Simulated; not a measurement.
Molecular dynamics of CH₃BFNOS

Input file:

```yaml
crystal:
  periodic: [false, false, false]
  atoms:
    - { symbol: O, position_ang: [1.588068, -0.665716, 0.621769] }
    - { symbol: C, position_ang: [0.258228, -0.249734, 0.070408] }
    - { symbol: S, position_ang: [-0.477066, -1.632115, -0.869879] }
    - { symbol: "N", position_ang: [-0.635653, 0.425002, 0.982726] }
    - { symbol: B, position_ang: [-0.13058, 1.161125, -0.064732] }
    - { symbol: F, position_ang: [-0.516671, 2.310403, -0.590255] }
    - { symbol: H, position_ang: [2.188964, -0.600068, -0.219173] }
    - { symbol: H, position_ang: [-0.758859, -0.74141, -1.848494] }
    - { symbol: H, position_ang: [-1.222439, 0.150764, 1.802993] }
magnetization:
  spin_polarized: true
basis:
  gaussian: { orbitals: STO-3G }
hamiltonian:
  xc: hf
md:
  timestep: 0.5
  n_steps: 400
  ensemble: nvt_langevin
  temperature: 100.0
  initial_velocities: maxwell_boltzmann
  seed: 1855
  friction: 0.02
  masses: [{ species: H, mass: 10.0 }]
```

Command:

```bash
$ dft run input.yaml --threads 1 --pin off --max-ram 2048MiB --backend cpu --events-out ev --progress --plain --runs-dir out
```

It goes on from the last frame of an earlier run, with new velocities.

Output, in part (step lines, the closing report, with atoms numbered from 0):

```
md step     0: t =     0.00 fs  T =    88.9 K  F+E_penalty+E_count = -18566.51248505 eV  E_kin = 0.103408 eV  (34 SCF iters)
md step     1: t =     0.50 fs  T =   101.9 K  F+E_penalty+E_count = -18566.52335077 eV  E_kin = 0.118495 eV  (31 SCF iters)
md step     2: t =     1.00 fs  T =   139.7 K  F+E_penalty+E_count = -18566.55155603 eV  E_kin = 0.162504 eV  (30 SCF iters)
md step     3: t =     1.50 fs  T =   187.4 K  F+E_penalty+E_count = -18566.59745114 eV  E_kin = 0.218057 eV  (30 SCF iters)
md step     4: t =     2.00 fs  T =   228.9 K  F+E_penalty+E_count = -18566.65503965 eV  E_kin = 0.266303 eV  (29 SCF iters)
md step     5: t =     2.50 fs  T =   290.2 K  F+E_penalty+E_count = -18566.71812172 eV  E_kin = 0.337655 eV  (29 SCF iters)
md step     6: t =     3.00 fs  T =   349.0 K  F+E_penalty+E_count = -18566.78324375 eV  E_kin = 0.406019 eV  (29 SCF iters)
md step     7: t =     3.50 fs  T =   398.5 K  F+E_penalty+E_count = -18566.84462070 eV  E_kin = 0.463636 eV  (29 SCF iters)
[... lines left out ...]
md step   397: t =   198.50 fs  T =   120.8 K  F+E_penalty+E_count = -18567.13891515 eV  E_kin = 0.140491 eV  (29 SCF iters)
md step   398: t =   199.00 fs  T =   116.5 K  F+E_penalty+E_count = -18567.13716264 eV  E_kin = 0.135538 eV  (30 SCF iters)
md step   399: t =   199.50 fs  T =   113.7 K  F+E_penalty+E_count = -18567.13588545 eV  E_kin = 0.132236 eV  (29 SCF iters)
md step   400: t =   200.00 fs  T =   117.1 K  F+E_penalty+E_count = -18567.13416751 eV  E_kin = 0.136250 eV  (51 SCF iters)
Total energy: -18567.13416751 eV, -682.3295954005 hartree
Atom 0 at     1.518918    -0.484920     0.879147 Å, force     0.315877    -0.631682    -1.126783 eV/Å
Atom 1 at     0.298192    -0.220553     0.123716 Å, force     0.884264     0.210179     0.201038 eV/Å
Atom 2 at    -0.343461    -1.668922    -0.777017 Å, force     0.042391     0.787474    -0.776139 eV/Å
Atom 3 at    -0.609248     0.627548     0.915181 Å, force    -0.241048    -0.592323     0.207358 eV/Å
Atom 4 at    -0.040838     1.278686    -0.099148 Å, force     0.066601    -0.005711    -0.238105 eV/Å
Atom 5 at     0.099392     2.422149    -0.682804 Å, force    -0.016374     0.252786    -0.249002 eV/Å
Atom 6 at     2.226168    -0.747760     0.192815 Å, force    -1.402709     0.453090     0.837087 eV/Å
Atom 7 at    -0.429830    -1.077098    -2.007950 Å, force     0.146978    -0.419657     1.258231 eV/Å
Atom 8 at    -1.179825     0.519677     1.754345 Å, force     0.204019    -0.054154    -0.113686 eV/Å
Dipole moment:    -0.111184     0.120727    -0.170236 e Å
```

The steps, from the saved trajectory:

| time (fs) | T (K) | potential energy less start (eV) |
| --- | --- | --- |
| 0.0 | 89 | 0.000 |
| 6.5 | 446 | -0.453 |
| 13.0 | 226 | -0.258 |
| 19.5 | 380 | -0.427 |
| 26.0 | 320 | -0.439 |
| 32.5 | 223 | -0.376 |
| 39.0 | 302 | -0.516 |
| 45.5 | 205 | -0.437 |
| 52.0 | 310 | -0.551 |
| 58.5 | 189 | -0.431 |
| 65.0 | 242 | -0.539 |
| 71.5 | 279 | -0.629 |
| 78.0 | 168 | -0.512 |
| 84.5 | 191 | -0.557 |
| 91.0 | 171 | -0.570 |
| 97.5 | 152 | -0.647 |
| 104.0 | 141 | -0.604 |
| 110.5 | 149 | -0.628 |
| 117.0 | 148 | -0.655 |
| 123.5 | 137 | -0.631 |
| 130.0 | 150 | -0.652 |
| 136.5 | 209 | -0.679 |
| 143.0 | 118 | -0.624 |
| 149.5 | 122 | -0.630 |
| 156.0 | 111 | -0.635 |
| 162.5 | 93 | -0.661 |
| 169.0 | 122 | -0.648 |
| 175.5 | 165 | -0.644 |
| 182.0 | 126 | -0.572 |
| 188.5 | 104 | -0.611 |
| 195.0 | 127 | -0.646 |

All steps were run. The mean temperature of the second half is 34 % above the set value. A run of 0.2 ps of so small a system gives no equilibrium averages. Limits of this set-up: minimal basis.

The same pairs are bonded in the first frame and the last. Pairs count as bonded within 1.25 times the sum of covalent radii (0.12 Å more for H–H).

Last frame:

```xyz
9
Properties=species:S:1:pos:R:3
O 1.519 -0.485 0.879
C 0.298 -0.221 0.124
S -0.344 -1.669 -0.777
N -0.609 0.627 0.915
B -0.041 1.279 -0.099
F 0.099 2.422 -0.683
H 2.226 -0.748 0.193
H -0.430 -1.077 -2.008
H -1.180 0.520 1.754
```

Time of the run: 19 min on 1 CPU thread of a shared host.
